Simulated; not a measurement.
H3AlSi, SMILES `[AlH2][SiH]` (charge 0, multiplicity 1).

Z-matrix (Å, degrees):
```
Al
H 1 1.5966
H 1 1.5966 2 118.20
Si 1 2.4690 2 120.91 3 -179.38
H 4 1.5381 1 82.70 2 89.69
```
Charge 0, multiplicity 1.

Q: Give the natural occupations of the active orbitals, the CASSCF energy and the corrected energy for the program with frozen-core SC-NEVPT2@CASSCF(2e,2o)/cc-pVTZ // PBE0-D3(BJ)/def2-TZVP.

A: 
* **natural occupations**: 1.91, 0.09
* **CASSCF energy**: -532.5507 Ha
* **corrected energy**: -532.7132 Ha
